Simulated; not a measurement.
Reactions of `CO[SiH](C)F`.

Calculated with an electronic-structure code (gas phase, PBE0-D4/def2-TZVP geometries, no zero-point term in ΔE). CCSD(T)/CBS adds triple-zeta CCSD(T) − MP2 to the extrapolated MP2 energy (def2 sets, frozen cores). This one scheme is used for every species. Functionals use def2-TZVPP. For Se outer-core shells are correlated without core-valence functions, which leaves a few kJ/mol of doubt a bond. Scalar relativity is left out up to krypton. One conformer a species, not always the lowest.

| reaction | B2PLYP (kJ/mol) | ωB97X-V (kJ/mol) | CCSD(T)/CBS(def2) (kJ/mol) |
| --- | --- | --- | --- |
| `CO[SiH](C)F` + CH₃SH → `CO[SiH](F)SC` + CH₄ | -59 | -60 | -62 |
| `CO[SiH](C)F` + `CO[SiH](F)[SeH]` → `CO[SiH](F)[Se]C` + `C[SiH](O)F` | -43 | -39 | -47 |
| `CO[SiH](C)F` + `CCO` → `CCO[SiH](C)F` + CH₃OH | 3 | 2 | 1 |
| `CO[SiH](C)F` + `C[SeH]` → `CO[SiH](F)[Se]C` + CH₄ | -54 | -53 | -59 |

Largest T1 diagnostic: 0.011, for `CO[SiH](F)SC`.

Wall-clock times of runs on species here: PBE0-D4/def2-TZVP vibrational analysis (8 runs), 1.7 s to 2.8 min each. They ran on 2 to 4 threads of various Arm Neoverse and Intel Xeon processors (where recorded). Some shared hosts; development build.
